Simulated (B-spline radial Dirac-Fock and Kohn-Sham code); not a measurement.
# X-ray scattering factor of Es

System: atomic einsteinium, configuration [Rn] 5f10 7s2 7p1 (not the ground configuration).

Model: configuration-average Dirac-Fock orbitals. Program: a radial B-spline solver. f₀ is the Fourier transform of the spherical electron density, S the Waller-Hartree incoherent function, and s = sin θ/λ.

```
s (Å⁻¹)      f₀       S
      0  99.000   0.000
   0.05  97.146   2.296
    0.1  93.223   6.003
   0.15  88.825   9.469
    0.2  84.243  12.679
   0.25  79.577  15.610
    0.3  74.991  18.332
   0.35  70.647  20.937
    0.4  66.643  23.435
   0.45  63.007  25.798
    0.5  59.725  28.018
    0.6  54.065  32.118
    0.7  49.347  35.902
    0.8  45.330  39.408
    0.9  41.860  42.651
      1  38.824  45.665
    1.1  36.131  48.466
    1.2  33.706  51.042
    1.4  29.443  55.464
    1.6  25.772  59.023
    1.8  22.627  62.013
      2  20.018  64.671
    2.5  15.658  70.502
      3  13.303  75.390
    3.5  11.627  79.257
      4  10.075  82.197
      5   7.410  86.290
      6   5.775  89.100
```

f₀ starts at the number of electrons, 99, and has fallen to half at s ≈ 0.70 Å⁻¹. The sum of ⟨r²⟩ over the electrons is 113.3 bohr². It fixes the forward electron scattering factor, f_e(0) = (a₀/3)Σ⟨r²⟩ = 19.986 Å.

Values without a named source are computed, but for edge energies of neutral atoms, which are taken from tables.
